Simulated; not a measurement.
A set of 12 reactions (atomization), with CCSD(T)/CBS values in kJ/mol:

```
                                                  reaction      ΔE
              `N[SiH]O[SiH2]N`• → 7 H• + 2 N• + O• + 2 Si•  4184.1
               `C=C1[SiH2]CC1Cl` → 4 C• + Cl• + 7 H• + Si•  5035.6
                        `S[Si](S)(S)S` → 4 H• + 4 S• + Si•  2768.0
                  `OC[CH2][InH2]` → 2 C• + 7 H• + In• + O•  3658.4
                           `C=C(C=O)CC` → 5 C• + 8 H• + O•  5932.1
                                `S=C=[Te]` → C• + S• + Te•   994.8
                                         `[OH]`• → H• + O•   448.8
                          `C#COCF` → 3 C• + F• + 3 H• + O•  3316.0
                `FC1(F)C(F)(F)C(F)(F)C1(F)F` → 4 C• + 8 F•  5134.3
                  `ClC(Cl)C(Cl)(Cl)Cl` → 2 C• + 5 Cl• + H•  2472.2
`[SiH3][O][Mg][O][SiH3]` → 6 H• + Mg (atom) + 2 O• + 2 Si•  3704.9
         `[AlH2][O][SiH2]Br` → Al• + Br• + 4 H• + O• + Si•  2560.5
```

Calculated with an electronic-structure code (gas phase, PBE0-D4/def2-TZVP geometries, no zero-point term in ΔE). CCSD(T)/CBS is the MP2 limit (def2-TZVPP, def2-QZVPP) plus CCSD(T) − MP2 in def2-TZVPP, frozen cores. Small cases extrapolate CCSD(T) itself. DFT in def2-TZVPP. B3LYP here is the variant with VWN-RPA as its local correlation; programs differ in this. No spin–orbit coupling; open shells (•) take unrestricted orbitals. Spin–orbit coupling would lower the free atoms: a little for Al, C, Cl, F, O, S, Si; clearly for Br; strongly for In, Te. Elements past krypton have def2 core potentials. Bonds to Br, In, Mg, Te are less sure, by a few kJ/mol each and by 10 to 20 or more in all where they break to atoms, as the def2 sets lack core-valence functions. Scalar relativity is left out up to krypton. One conformer a species, not always the lowest. Close contacts that the SMILES don't draw, and that count in the energies: In···O 2.48 Å in `OC[CH2][InH2]`.

(1) Give the mean, mean absolute and largest difference (level minus CCSD(T)/CBS, kJ/mol) for: PBE-D4, B3LYP-D4, ωB97X-V, PBE0, B3LYP, HF/def2-TZVPP, MP2/def2-TZVPP, SCS-MP2/def2-TZVPP, CCSD/def2-TZVPP, CCSD(T)/def2-TZVPP, HF/def2-QZVPP, MP2/def2-QZVPP, SCS-MP2/def2-QZVPP, MP2/CBS(def2). (An estimate is asked.)

The largest T1 diagnostic in the set is 0.020, for `S=C=[Te]` (customary mark 0.02).

CCSD(T)/CBS is a level of theory with its own doubt, and the functionals carry their triple-zeta basis error, so these figures describe this set and don't rank the functionals.

Answers

(1) The program gave:
```tsv
level	mean	mean absolute	largest
PBE-D4	83.9	108.0	354.3
B3LYP-D4	-20.9	25.8	-65.9
ωB97X-V	6.6	17.8	60.7
PBE0	-18.3	47.5	-146.6
B3LYP	-58.7	58.9	-120.5
HF/def2-TZVPP	-1003.9	1003.9	-1789.9
MP2/def2-TZVPP	-12.2	54.3	145.4
SCS-MP2/def2-TZVPP	-52.7	52.7	-82.9
CCSD/def2-TZVPP	-168.8	168.8	-297.6
CCSD(T)/def2-TZVPP	-103.2	103.2	-157.8
HF/def2-QZVPP	-998.0	998.0	-1783.9
MP2/def2-QZVPP	49.1	52.4	238.1
SCS-MP2/def2-QZVPP	14.5	19.3	46.5
MP2/CBS(def2)	91.1	91.1	303.2
```

Wall-clock times of runs on species here (2 to 14 atoms): PBE-D4/def2-TZVPP single point (12 runs), 0.6 to 22 s each on 2 to 4 threads, plus one NVIDIA H100 GPU for 4 of the runs; B3LYP-D4/def2-TZVPP single point (12 runs), 0.36 to 10 s each on 2 to 4 threads, plus one NVIDIA H100 GPU for 4 of the runs; wB97X-V/def2-TZVPP single point (12 runs), 0.86 to 12 s each on 2 to 4 threads, plus one NVIDIA H100 GPU for 4 of the runs; MP2/def2-QZVPP single point (10 runs), 4.1 to 36 s each on 2 to 4 threads, plus one NVIDIA H100 GPU for 4 of the runs; PBE0-D4/def2-TZVP relaxation (12 runs), 1.4 to 53 s each on 2 to 4 threads, plus one NVIDIA H100 GPU for 4 of the runs; PBE0-D4/def2-TZVP vibrational analysis (9 runs), 2.7 s to 3.5 min each on 2 to 4 threads, plus one NVIDIA H100 GPU for 2 of the runs. They ran on various AMD EPYC, Arm Neoverse and Intel Xeon processors (where recorded). Some hosts and some GPUs were shared, and the program was a development build.
